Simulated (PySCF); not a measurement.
**Substituent effects on chemical shifts**

Parent skeleton `[F:1][CH2:2][CH:3]1[CH:4]2[CH2:5][CH:6]12`; one hydrogen on atom 3 is replaced by X. Hydrogens on one atom are averaged.

[PySCF 2.14: GFN2-xTB geometry; GIAO PBE0/pcSseg-1 shieldings; relativity neglected; isolated molecule; rapidly exchanging positions averaged; one computed conformer]

References, each an isolated molecule treated in the same way: ¹⁹F (170.95 ppm) vs CFCl3; ¹³C (186.93 ppm), ¹H (31.72 ppm) vs TMS.

Parent (X = H): F1 -244.8, C2 87.0, C3 43.4, C4/C6 3.6, C5 27.6, H(C2) 4.51, H(C4)/H(C6) 1.83, H(C5) 0.76 ppm. Effects are Δδ = δ(X) − δ(H), positive for deshielding.

Q: Give Δδ (ppm) for X = NHSiH3, CHF2, CH3, CH2F, ethynyl, C2H5, allyl.

A: 
```tsv
X	SMILES	F1	C2	C3	C4/C6	C5	H(C2)	H(C4)/H(C6)	H(C5)
NHSiH3	FC[C@@]1(N[SiH3])[C@@H]2C[C@@H]21	-4.1	+3.5	+20.9	+10.1	-1.8	+0.04	+0.21	+0.75
CHF2	FC[C@]1(C(F)F)[C@@H]2C[C@@H]21	-20.1	-9.2	+12.0	+3.6	-2.6	+0.25	+0.33	+0.56
CH3	C[C@@]1(CF)[C@@H]2C[C@@H]21	-15.3	-4.8	+7.1	+7.6	+0.0	+0.02	-0.08	+0.55
CH2F	FCC1(CF)[C@@H]2C[C@@H]21	-27.0	-2.6	+10.0	+4.3	-1.9	+0.55	+0.16	+0.52
ethynyl	C#C[C@]1(CF)[C@@H]2C[C@@H]21	-15.4	-2.7	-1.5	+6.7	-3.0	+0.38	+0.33	+0.56
C2H5	CC[C@]1(CF)[C@@H]2C[C@@H]21	-18.2	-2.5	+10.7	+5.7	-2.5	+0.23	+0.01	+0.43
allyl	C=CC[C@@]1(CF)[C@@H]2C[C@@H]21	-15.8	-9.5	+10.2	+6.6	-0.2	+0.11	+0.01	+0.57
```

Q: Which position responds most, and to which substituents?

A: F1: from -27.0 ppm with CH2F to -4.1 ppm with NHSiH3.

Unscaled 19F shifts against computed CFCl3 carry errors that often reach 10 to 50 ppm.

Cost: 8 timed runs behind this (PBE0/pcSseg-1 NMR shielding; inputs of 13 to 20 atoms) took 19 to 74 s of wall time each (median 41 s), on one thread of Arm Neoverse N1 or Arm Neoverse V2. The hosts were shared with other jobs, which can slow a run.
